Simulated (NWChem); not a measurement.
System: BNH$_{4}$Cl$_{2}$; SMILES of its parts B(Cl)Cl.N

The following NWChem deck was run.

```
start job
memory heap 200 mb stack 900 mb global 1100 mb
geometry units angstroms
  B      0.582138     0.182865    -0.198360
  H      1.574483     0.816601    -0.271439
  Cl     0.378780    -0.652584     1.413693
  Cl    -0.903114     1.108469    -0.723566
  N      0.630936    -1.066831    -1.257416
  H     -0.248090    -1.574400    -1.148273
  H      1.405348    -1.691748    -1.038283
  H      0.700095    -0.722878    -2.214127
end
basis spherical
  * library def2-svp
end
dft
  xc pbe0
  iterations 150
end
driver
  maxiter 120
end
task dft optimize
task dft freq
```

Parts of the log:

```
             Northwest Computational Chemistry Package (NWChem) 7.3.0
             --------------------------------------------------------

 CS  symmetry detected

                             Geometry "geometry" -> ""
                             -------------------------

 Output coordinates in angstroms (scale by  1.889725989 to convert to a.u.)

  No.       Tag          Charge          X              Y              Z
 ---- ---------------- ---------- -------------- -------------- --------------
    1 B                    5.0000    -0.20998944     0.56857712     0.00000000
    2 H                    1.0000    -0.33008211     1.74215635     0.00000000
    3 Cl                  17.0000     0.56125460    -0.07591853     1.52581420
    4 Cl                  17.0000     0.56125460    -0.07591853    -1.52581420
    5 N                    7.0000    -1.68297266    -0.14978309     0.00000000
    6 H                    1.0000    -1.51491816    -1.15675025     0.00000000
    7 H                    1.0000    -2.20345009     0.10070996     0.83944922
    8 H                    1.0000    -2.20345009     0.10070996    -0.83944922

 Effective nuclear repulsion energy (a.u.)     201.6963406080

      Symmetry information
      --------------------

 Group name             Cs
 Group number              2
 Group order               2
 No. of unique centers     6

                                Z-matrix (autoz)
                                --------

 Units are Angstrom for bonds and degrees for angles

[...]

      ----------------------
      Optimization converged
      ----------------------

  Step       Energy      Delta E   Gmax     Grms     Xrms     Xmax
  ---- ---------------- -------- -------- -------- -------- --------
@    6   -1001.77114591 -8.9D-08  0.00008  0.00002  0.00018  0.00039
                                     ok       ok       ok       ok

                                Z-matrix (autoz)
                                --------

 Units are Angstrom for bonds and degrees for angles

[...]

 Rotational Constants
 --------------------
 A=   0.202993 cm-1  (  0.292056 K)
 B=   0.095415 cm-1  (  0.137277 K)
 C=   0.069383 cm-1  (  0.099824 K)

 Temperature                      =   298.15K
 frequency scaling parameter      =   1.0000

 Zero-Point correction to Energy  =   35.417 kcal/mol  (  0.056441 au)
 Thermal correction to Energy     =   38.761 kcal/mol  (  0.061769 au)
 Thermal correction to Enthalpy   =   39.353 kcal/mol  (  0.062713 au)

 Total Entropy                    =   74.779 cal/mol-K
   - Translational                =   39.670 cal/mol-K (mol. weight =  98.9814)
   - Rotational                   =   26.575 cal/mol-K (symmetry #  =        1)
   - Vibrational                  =    8.534 cal/mol-K

 Cv (constant volume heat capacity) =   17.414 cal/mol-K
   - Translational                  =    2.979 cal/mol-K
   - Rotational                     =    2.979 cal/mol-K
   - Vibrational                    =   11.455 cal/mol-K

[normal modes left out]

 ----------------------------------------------------------------------------
 Normal Eigenvalue ||           Projected Infra Red Intensities
  Mode   [cm**-1]  || [atomic units] [(debye/angs)**2] [(KM/mol)] [arbitrary]
 ------ ---------- || -------------- ----------------- ---------- -----------
    1       -0.000 ||    0.003566           0.082         3.476       0.758
    2        0.000 ||    0.003273           0.076         3.191       0.695
    3        0.000 ||    0.000537           0.012         0.523       0.114
    4        0.000 ||    0.015207           0.351        14.825       3.231
    5        0.000 ||    0.003001           0.069         2.925       0.638
    6        0.000 ||    0.003537           0.082         3.448       0.752
    7      175.803 ||    0.000319           0.007         0.311       0.068
    8      237.594 ||    0.003480           0.080         3.392       0.739
    9      257.424 ||    0.011278           0.260        10.994       2.396
   10      347.268 ||    0.014977           0.346        14.601       3.182
   11      607.907 ||    0.004886           0.113         4.763       1.038
   12      680.254 ||    0.073710           1.701        71.856      15.661
   13      739.783 ||    0.045876           1.058        44.722       9.747
   14      875.110 ||    0.027572           0.636        26.879       5.858
   15      902.944 ||    0.050417           1.163        49.149      10.712
   16     1082.854 ||    0.220355           5.084       214.813      46.817
   17     1113.100 ||    0.100881           2.327        98.344      21.434
   18     1328.370 ||    0.185796           4.286       181.123      39.475
   19     1594.246 ||    0.035886           0.828        34.984       7.625
   20     1606.226 ||    0.022664           0.523        22.094       4.815
   21     2586.699 ||    0.167303           3.860       163.095      35.546
   22     3463.014 ||    0.014702           0.339        14.332       3.124
   23     3586.053 ||    0.063860           1.473        62.254      13.568
   24     3601.875 ||    0.056522           1.304        55.101      12.009
 ----------------------------------------------------------------------------
```

Level: PBE0/def2-SVP.
